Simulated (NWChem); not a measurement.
System: AlH$_{4}$O$_{3}$F; SMILES of its parts O.[OH][Al]([OH])[F]

Output (shortened):

```
             Northwest Computational Chemistry Package (NWChem) 7.3.0
             --------------------------------------------------------

                             Geometry "geometry" -> ""
                             -------------------------

 Output coordinates in angstroms (scale by  1.889725989 to convert to a.u.)

  No.       Tag          Charge          X              Y              Z
 ---- ---------------- ---------- -------------- -------------- --------------
    1 Al                  13.0000     0.00782100     0.24723100     0.11501300
    2 F                    9.0000     1.39088100    -0.09469500     1.00909700
    3 O                    8.0000    -0.21806700     1.84192200    -0.44163300
    4 H                    1.0000     0.46262700     2.51408800    -0.40388500
    5 O                    8.0000    -1.38926700    -0.72657000     0.39598200
    6 H                    1.0000    -2.21030900    -0.42609900     0.78426200
    7 O                    8.0000     0.43581800    -1.02928600    -1.32370300
    8 H                    1.0000    -0.35196200    -1.58745400    -1.17119400
    9 H                    1.0000     1.20831200    -1.54750500    -1.05572300

 Effective nuclear repulsion energy (a.u.)     252.1536683511

                              NWChem Property Module
                              ----------------------

  itol2e modified to match energy
  convergence criterion.

                                 NWChem DFT Module
                                 -----------------

 Summary of "ao basis" -> "ao basis" (spherical)
 ------------------------------------------------------------------------------
       Tag                 Description            Shells   Functions and Types
 ---------------- ------------------------------  ------  ---------------------
 Al                          6-31g*                  8       18   4s3p1d
 F                           6-31g*                  6       14   3s2p1d
 O                           6-31g*                  6       14   3s2p1d
 H                           6-31g*                  2        2   2s

  itol2e modified to match energy
  convergence criterion.

[...]

          -----------------------
          Electric field gradient
          -----------------------

 1 a.u. = 0.324123 10**(16) esu/cm**3  ( or statvolts/cm**2 ) = 0.97174 10**(22) v/m**2

 ------------------------------------------------------------
   Atom      X         Y         Z
 ------------------------------------------------------------
    1 Al   0.01478   0.46720   0.21734
 ------------------------------------------------------------

 Electric field gradient in molecular frame (a.u.)
         XX             YY             ZZ             XY             XZ             YZ
 ------------------------------------------------------------------------------------------
        0.187002       0.199328      -0.386331       0.135280       0.147965      -0.315471

 Principal components (a.u.) and orientation
 of principal axis w.r.t. absolute frame                      Asymmetry parameter eta
 --------------------------------------------------------------------------------------
       -0.571662       0.367038       0.204624                       0.284109

       -0.243952       0.419469       0.874376
        0.403618       0.863734      -0.301754
        0.881805      -0.279300       0.380015

 ------------------------------------------------------------
   Atom      X         Y         Z
 ------------------------------------------------------------
    2 F    2.62838  -0.17895   1.90692
 ------------------------------------------------------------

 Electric field gradient in molecular frame (a.u.)
         XX             YY             ZZ             XY             XZ             YZ
 ------------------------------------------------------------------------------------------
       -0.353937       0.272744       0.081194       0.204197      -0.403674       0.102128

 Principal components (a.u.) and orientation
 of principal axis w.r.t. absolute frame                      Asymmetry parameter eta
 --------------------------------------------------------------------------------------
       -0.651074       0.342361       0.308713                       0.051680

        0.835789       0.481553      -0.263748
       -0.239366       0.751896       0.614294
        0.494126      -0.450288       0.743694

 ------------------------------------------------------------
   Atom      X         Y         Z
 ------------------------------------------------------------
    3 O   -0.41209   3.48073  -0.83457
 ------------------------------------------------------------

 Electric field gradient in molecular frame (a.u.)
         XX             YY             ZZ             XY             XZ             YZ
 ------------------------------------------------------------------------------------------
       -0.164156      -0.643024       0.807180      -0.954304      -0.068655       0.116265

 Principal components (a.u.) and orientation
 of principal axis w.r.t. absolute frame                      Asymmetry parameter eta
 --------------------------------------------------------------------------------------
       -1.388590       0.863924       0.524666                       0.244318

        0.613784      -0.306933       0.727366
        0.789151       0.264898      -0.554139
       -0.022594       0.914123       0.404807

 ------------------------------------------------------------
   Atom      X         Y         Z
 ------------------------------------------------------------
    4 H    0.87424   4.75094  -0.76323
 ------------------------------------------------------------

[...]
```

Level: CAM-B3LYP/6-31G* (spherical d). Structure relaxed at the PBE0/def2-SVP level. NWChem prints the field gradient with the sign opposite to the second derivative of the potential.

Question: Reconstruct the input file.

Answer: One answer among several that fit: the input that was run:
```
start job
memory heap 200 mb stack 900 mb global 1100 mb
geometry units angstroms noautosym nocenter noautoz
  Al     0.007821     0.247231     0.115013
  F      1.390881    -0.094695     1.009097
  O     -0.218067     1.841922    -0.441633
  H      0.462627     2.514088    -0.403885
  O     -1.389267    -0.726570     0.395982
  H     -2.210309    -0.426099     0.784262
  O      0.435818    -1.029286    -1.323703
  H     -0.351962    -1.587454    -1.171194
  H      1.208312    -1.547505    -1.055723
end
basis spherical
  Al library 6-31g*
  F library 6-31g*
  O library 6-31g*
  H library 6-31g*
end
dft
  xc xcamb88 1.00 lyp 0.81 vwn_5 0.19 hfexch 1.00
  cam 0.33 cam_alpha 0.19 cam_beta 0.46
  iterations 150
end
property
  efieldgrad
end
task dft property
```
